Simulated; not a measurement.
**A relaxation, step by step**

CH₅ClFSi (charge -1), singlet, PBE0-D4/def2-TZVPD. Settings:

```yaml
hamiltonian: {xc: pbe0, dispersion: d4}
relax: {f_tol: 0.005, max_steps: 200}
```

Start, a step off a saddle point along its unstable mode:

```
9
angstrom
Cl -2.3620 -1.2557 0.6835
C 0.0498 0.0628 0.8772
Si 0.2849 0.1149 -0.9792
F 1.3136 0.7562 1.0419
H -0.7604 0.6818 1.3625
H 0.1107 -0.9213 1.4278
H 0.4354 1.5724 -1.2913
H 1.5988 -0.5687 -1.2041
H -0.6707 -0.4425 -1.9183
```

| step | energy less the last (meV) | largest force component (eV/Å) |
| --- | --- | --- |
| 1 | 398.6 | 1.129 |
| 2 | 107.6 | 0.550 |
| 3 | 48.1 | 0.516 |
| 4 | 7.6 | 0.137 |
| 5 | 1.5 | 0.058 |
| 6 | 0.6 | 0.052 |
| 7 | 0.3 | 0.026 |
| 8 | 0.0 | 0.009 |
| 9 | 0.0 | 0.003 |

Step 3, positions (Å) and forces (eV/Å):

```json
{"atom": "Cl1", "x": "-2.606", "y": "-1.390", "z": "0.641", "Fx": "0.070", "Fy": "0.037", "Fz": "-0.027"}
{"atom": "C2", "x": "0.155", "y": "0.120", "z": "0.889", "Fx": "0.416", "Fy": "0.242", "Fz": "0.401"}
{"atom": "Si3", "x": "0.304", "y": "0.125", "z": "-0.977", "Fx": "-0.057", "Fy": "-0.038", "Fz": "-0.172"}
{"atom": "F4", "x": "1.379", "y": "0.801", "z": "1.273", "Fx": "-0.516", "Fy": "-0.276", "Fz": "0.113"}
{"atom": "H5", "x": "-0.693", "y": "0.679", "z": "1.294", "Fx": "0.126", "Fy": "-0.047", "Fz": "-0.120"}
{"atom": "H6", "x": "0.147", "y": "-0.868", "z": "1.357", "Fx": "0.033", "Fy": "0.124", "Fz": "-0.127"}
{"atom": "H7", "x": "0.456", "y": "1.560", "z": "-1.370", "Fx": "0.020", "Fy": "-0.016", "Fz": "-0.052"}
{"atom": "H8", "x": "1.602", "y": "-0.550", "z": "-1.284", "Fx": "0.000", "Fy": "0.022", "Fz": "-0.053"}
{"atom": "H9", "x": "-0.744", "y": "-0.479", "z": "-1.824", "Fx": "-0.093", "Fy": "-0.049", "Fz": "0.036"}
```

Step 6, positions (Å) and forces (eV/Å):

```tsv
atom	x	y	z	Fx	Fy	Fz
Cl1	-2.540	-1.358	0.546	-0.010	-0.006	0.002
C2	0.198	0.145	0.912	0.052	0.029	0.033
Si3	0.302	0.125	-0.977	0.001	0.002	0.033
F4	1.357	0.795	1.414	-0.018	-0.011	-0.035
H5	-0.682	0.678	1.269	-0.021	0.000	-0.009
H6	0.153	-0.859	1.332	-0.011	-0.017	-0.008
H7	0.438	1.545	-1.436	0.026	-0.033	-0.003
H8	1.583	-0.560	-1.350	-0.013	0.039	-0.006
H9	-0.810	-0.510	-1.710	-0.005	-0.003	-0.007
```

Step 7, positions (Å) and forces (eV/Å):

```tsv
atom	x	y	z	Fx	Fy	Fz
Cl1	-2.565	-1.371	0.567	0.015	0.008	-0.004
C2	0.200	0.146	0.911	-0.026	-0.015	-0.019
Si3	0.307	0.127	-0.977	-0.002	-0.001	0.009
F4	1.355	0.794	1.414	0.025	0.014	0.001
H5	-0.684	0.678	1.264	0.000	-0.020	0.001
H6	0.153	-0.861	1.327	-0.016	0.011	0.000
H7	0.451	1.544	-1.438	0.001	0.000	-0.002
H8	1.589	-0.550	-1.353	0.001	0.001	-0.002
H9	-0.805	-0.507	-1.714	0.002	0.002	0.016
```

Last step (9):

```tsv
atom	x (Å)	y (Å)	z (Å)
Cl1	-2.5508	-1.3634	0.5563
C2	0.1985	0.1450	0.9118
Si3	0.3042	0.1256	-0.9756
F4	1.3560	0.7943	1.4119
H5	-0.6844	0.6768	1.2665
H6	0.1512	-0.8608	1.3291
H7	0.4483	1.5427	-1.4381
H8	1.5860	-0.5509	-1.3528
H9	-0.8089	-0.5092	-1.7091
```

The run took about 60 s on 4 CPU threads of an Intel Xeon (shared host).
